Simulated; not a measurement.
Total energies of Hf2(Br)8 (Hf2Br8) from the program at PBE-D4/def2-SVP, gas phase (1 Eh = 27.2114 eV = 2625.5 kJ/mol). The reference geometry is relaxed at PBE-D4/def2-SVP.

```
                 state   geometry   energy (Eh)
      charge 0 singlet  reference  -20684.39659
      charge 1 doublet  reference  -20684.05658
free Hf atom (triplet)          –     -47.86708
free Br atom (doublet)          –   -2573.40726
```

In the def2 sets Hf takes a core potential; there is no spin–orbit coupling.

Q: Work out the vertical ionisation energy to the doublet.

A: E(charge 1 doublet) − E(charge 0 singlet) = -20684.05658 − (-20684.39659) = 0.34001 Eh = 9.25 eV. For comparison, −ε of the highest occupied level is 7.41 eV at this level, 1.84 eV less.

Q: What is the binding energy per atom against free atoms?

A: Atoms: 2 × (-47.86708) + 8 × (-2573.40726) = -20682.99224 Eh. Binding: -20682.99224 − (-20684.39659) = 1.40435 Eh = 38.21 eV, or 3.82 eV for each of 10 atoms (no zero-point energy, no counterpoise term).

At PBE-D4/def2-SVP the gap within one spin of the charge 1 doublet nearly closes, so an electron or hole may be smeared out by delocalisation error.

Time and hardware: of two timed runs behind this (PBE-D4/def2-SVP single point; inputs of 10 atoms), the shorter needed 14 s of wall time and the longer 44 s, on 6 threads of Intel Xeon at 2.5 GHz. Launch command: `dft run in.yaml --threads 6 --pin off --events-out ev --progress --plain --max-ram 7833MiB`. The hosts were shared with other jobs. The program was a development build.
